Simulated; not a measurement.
Reactions of `CNC(N)[SiH3]`.

Program: an electronic-structure code. Geometries: PBE0-D4/def2-TZVP. ΔE: electronic, gas phase. CCSD(T)/CBS adds triple-zeta CCSD(T) − MP2 to the extrapolated MP2 energy (def2 sets, frozen cores). This one scheme is used for every species. DFT in def2-TZVPP. One conformer a species, not always the lowest. Close contacts that the SMILES don't draw, and that count in the energies: H···Al 1.98 Å in `[CH3][AlH][SiH2]S[SiH3]`.

```
                                                                 reaction  B2PLYP (kJ/mol)  ωB97M-V (kJ/mol)  r2SCAN-D4 (kJ/mol)  CCSD/CBS(def2) (kJ/mol)
                                      `CNC(N)[SiH3]` + H₂ → `CNCN` + SiH₄              -53               -44                 -41                      -50
                                          `CNC(N)[SiH3]` → `CC(N)[SiH2]N`             -145              -146                -144                     -151
                              `CNC(N)[SiH3]` + H₂S → `CNC([SiH3])S` + NH₃              -23               -24                 -24                      -26
                            `CNC(N)[SiH3]` + H₂S → `NC([SiH3])S` + CH₃NH₂              -11                -9                  -9                      -12
                                            `CNC(N)[SiH3]` → `CN[SiH2]CN`             -101              -101                 -97                     -104
                    `CNC(N)[SiH3]` + `O[SiH3]` → `[SiH3]O[SiH3]` + `CNCN`             -134              -125                -124                     -133
                `CNC(N)[SiH3]` + `C[SiH2]Cl` → `[SiH3]C[SiH2]Cl` + `CNCN`              -26               -25                 -24                      -27
                         `CNC(N)[SiH3]` + CH₃OH → `COC(N)[SiH3]` + CH₃NH₂                2                 4                   3                        6
                                           `CNC(N)[SiH3]` → `C[SiH](N)CN`             -189              -192                -190                     -194
`CNC(N)[SiH3]` + `[CH3][AlH][SiH2]S` → `[CH3][AlH][SiH2]S[SiH3]` + `CNCN`              -97              -104                -109                     -101
```

Problem. Give the CCSD(T)/CBS values in the same order. (Best estimate.)

Solution. Computed: -43, -149, -28, -12, -101, -127, -26, 7, -192, -104 kJ/mol.

Largest T1 diagnostic: 0.012, for `[CH3][AlH][SiH2]S[SiH3]`.

Wall times of runs on species here (2 to 15 atoms): PBE0-D4/def2-TZVPP single point (20 runs), 0.05 to 5.5 s each; B97M-V/def2-TZVPP single point (12 runs), 0.15 to 14 s each; r2SCAN-D4/def2-TZVPP single point (20 runs), 0.2 to 8 s each; PBE0-D4/def2-TZVP relaxation (20 runs), 0.15 to 85 s each; PBE0-D4/def2-TZVP vibrational analysis (12 runs), 0.15 s to 3.8 min each; CCSD(T)/def2-TZVPP single point (20 runs), 0.1 s to 20 min each. They ran on 2 to 4 threads of various AMD EPYC and Arm Neoverse processors (where recorded). Some hosts were shared with other jobs. The program was a development build.
